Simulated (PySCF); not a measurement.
# A search over the determinants of AtS⁺

Unrestricted PBE0; basis At cc-pVDZ-PP with ECP60, S cc-pV(D+d)Z; scalar-relativistic core potentials; PySCF 2.14. Outer shells of the fragments: At+ 5d10 6s2 6p4; S 3s2 3p4.

Followed along the bond (rough minima from three points):

```json
{"2Ms+1": "3", "unpaired": "π ↑↑", "⟨S²⟩ at the start": "2.01", "R at minimum (Å)": "2.34", "Te (eV)": "0.00"}
{"2Ms+1": "1", "unpaired": "π ↑↓", "⟨S²⟩ at the start": "1.01", "R at minimum (Å)": "2.34", "Te (eV)": "0.25"}
{"2Ms+1": "1", "unpaired": "none", "⟨S²⟩ at the start": "0.53", "R at minimum (Å)": "2.36", "Te (eV)": "1.06"}
{"2Ms+1": "5", "unpaired": "σ ↑, π ↑↑↑", "⟨S²⟩ at the start": "6.00", "R at minimum (Å)": "none in the scan", "Te (eV)": "≤ 2.24"}
```

Solutions found at the starting distance of 2.510 Å, counted from the lowest of them; the search is not exhaustive and high or unbound solutions are not listed, so other states can lie among these:

```json
{"2Ms+1": "3", "unpaired": "π ↑↑", "term": "³Σ⁻", "E (eV)": "0.00", "⟨S²⟩": "2.01", "⟨Lz²⟩": "0.00", "μ (D)": "2.02"}
{"2Ms+1": "1", "unpaired": "π ↑↓", "term": "mixed", "E (eV)": "0.26", "⟨S²⟩": "1.01", "⟨Lz²⟩": "2.01", "μ (D)": "1.81"}
{"2Ms+1": "1", "unpaired": "none", "term": "mixed", "E (eV)": "0.96", "⟨S²⟩": "0.53", "⟨Lz²⟩": "2.01", "μ (D)": "0.95"}
{"2Ms+1": "3", "unpaired": "π ↑↑", "term": "mixed", "E (eV)": "1.63", "⟨S²⟩": "2.01", "⟨Lz²⟩": "2.01", "μ (D)": "0.45"}
{"2Ms+1": "3", "unpaired": "σ ↑, π ↑", "term": "mixed", "E (eV)": "2.40", "⟨S²⟩": "2.66", "⟨Lz²⟩": "1.05", "μ (D)": "2.66"}
{"2Ms+1": "5", "unpaired": "σ ↑, π ↑↑↑", "term": "⁵Π", "E (eV)": "2.63", "⟨S²⟩": "6.00", "⟨Lz²⟩": "1.00", "μ (D)": "2.37"}
```

A term symbol is given only where ⟨S²⟩ and ⟨Lz²⟩ are close to those of a pure state; real π, δ and φ orbitals otherwise mix terms. A positive dipole points towards S; it is taken about the centre of mass and depends on that origin.

Spin–orbit coupling is left out, which matters for elements this heavy, above all for dissociation energies. Counting both spins, an empty level lies below a filled one in some of these solutions, because spin and occupation are held.

Timing: the PySCF run behind this (2 atoms in its input) took 9.1 s (wall time) on one thread (processor not recorded).
